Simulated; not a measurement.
Results of a calculation; reference values are marked as such.
Question: These are the eigenvalues of the occupied orbitals of an atom or ion with whole-number occupations (hartree). Code: a radial shooting solver on a logarithmic mesh with Libxc functionals. Model: Dirac Kohn-Sham, PBE, spin-unpolarised, spherical densities, finite nucleus; Fermi nuclear charge, rms radius of each element as measured or else 0.836 A^(1/3) + 0.57 fm.

| orbital | eigenvalue |
|---|---|
| 1s1/2 | -6533.338 |
| 2s1/2 | -1309.595 |
| 2p1/2 | -1274.546 |
| 2p3/2 | -932.9266 |
| 3s1/2 | -347.8848 |
| 3p1/2 | -330.8138 |
| 3p3/2 | -248.7536 |
| 3d3/2 | -221.8988 |
| 3d5/2 | -207.3906 |
| 4s1/2 | -97.55036 |
| 4p1/2 | -89.26675 |
| 4p3/2 | -66.15584 |
| 4d3/2 | -53.20909 |
| 4d5/2 | -49.36735 |
| 4f5/2 | -32.34629 |
| 4f7/2 | -31.22952 |
| 5s1/2 | -24.37937 |
| 5p1/2 | -20.74089 |
| 5p3/2 | -14.28818 |
| 5d3/2 | -8.97684 |
| 5d5/2 | -8.04918 |
| 6s1/2 | -4.06201 |
| 6p1/2 | -2.81824 |
| 5f5/2 | -1.89196 |
| 5f7/2 | -1.71150 |
| 6p3/2 | -1.59244 |
| 7s1/2 | -0.29367 |
| 6d3/2 | -0.25894 |
| 6d5/2 | -0.17908 |

Which element is it, and in what charge state? The configuration may be excited. Open shells, if any, fill j = l - 1/2 first.

Answer: Z = 109, meitnerium, charge 0: Mt in [Rn] 5f14 6d7 7s2. The list shows which subshells hold electrons but not how many an open one holds; the 1s level, -6533.3 hartree, gives Z - s = 114.3 by -(Z - s)^2/2, which with screening and relativity narrows Z to a few neighbours, and the depths of the outer levels then fix element, charge and occupations together.

The run behind this took 0.16 s of wall time on one thread (processor not recorded).
